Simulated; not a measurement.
AlFGeH$_{4}$S. Total charge 0; spin multiplicity 1. The bonds changed during the relaxation, so this is another structure than the one it started from.

Z-matrix (Å, degrees):
```
Ge
Al 1 2.488
S 1 2.486 2 57.2
F 1 1.752 2 118.8 3 81.9
H 1 1.551 2 134.9 3 -69.3
H 2 1.577 1 114.9 3 -103.0
H 2 1.579 1 110.7 3 100.4
H 3 1.346 1 89.3 2 94.6
```

(1) List the harmonic frequencies (cm⁻¹, unscaled) at PBE0-D4/def2-TZVP. (Estimate.)

(2) Is this a minimum?

(3) Give the ideal-gas thermochemistry at 298.15 K and 1 bar (rigid rotor, harmonic oscillator; point group C1, symmetry number 1).

## Answers

(1) Computed: 101, 142, 171, 268, 331, 376, 394, 502, 554, 599, 635, 675, 711, 735, 1940, 1963, 2079, 2701.

(2) Yes, all 18 modes are real.

(3) Zero-point energy 89.0 kJ/mol; H(298) − E = 110.8 kJ/mol; entropy 356.4 J/(mol·K), of which translation 171.7, rotation 115.8, vibration 68.9; G(298) − E = 4.5 kJ/mol.

Wall times of runs on this molecule (8 atoms): PBE0-D4/def2-TZVP relaxation, 25 s; PBE0-D4/def2-TZVP vibrational analysis, 86 s. They ran on 4 threads of Arm Neoverse V2. The hosts were shared, so the times are rough. The program was a development build.
